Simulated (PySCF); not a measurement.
Precursor series MOX3, M = Nb. Isolated molecules, 0 K electronic values unless said otherwise. One relaxed conformer stands for each flexible species; it need not be the lowest.

Computed with TPSSh-D3(BJ)/def2-TZVP // TPSS-D3(BJ)/def2-SVP (PySCF). 

```tsv
species	LUMO (eV)	coordination number	mean distance from the central atom to its bonded neighbours (Å)	HOMO–LUMO gap (eV)
X = F	-2.91	4	1.829	6.74
X = OH	-1.35	4	1.867	7.00
X = OCH3 ([Nb(=O)(OCH3)3])	-0.90	4	1.860	6.37
X = H ([Nb(=O)(H)3])	-3.25	4	1.758	5.31
X = SH ([Nb(=O)(SH)3])	-3.07	4	2.221	3.94
```
